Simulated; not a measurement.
The gradient vanishes at this geometry of RhH3.

```xyz
4

Rh    -0.0873     0.1521     0.2796
H      1.3197    -0.4016    -0.0708
H     -0.8592     1.5755    -0.1119
H     -0.3732    -1.3260    -0.0970
```
Charge 0, spin multiplicity 3.

**Question.** A frequency calculation with CAM-B3LYP/def2-TZVP with def2 ECPs, unrestricted follows. What does it show?

**Answer.** Minimum. Harmonic wavenumbers (cm⁻¹): 271, 555, 584, 1746, 2062, 2160. At this level the state lies 154.9 kJ/mol above the end found at multiplicity 1. At this point <S²> = 2.01. Spin–orbit coupling is left out, which matters for heavy atoms.
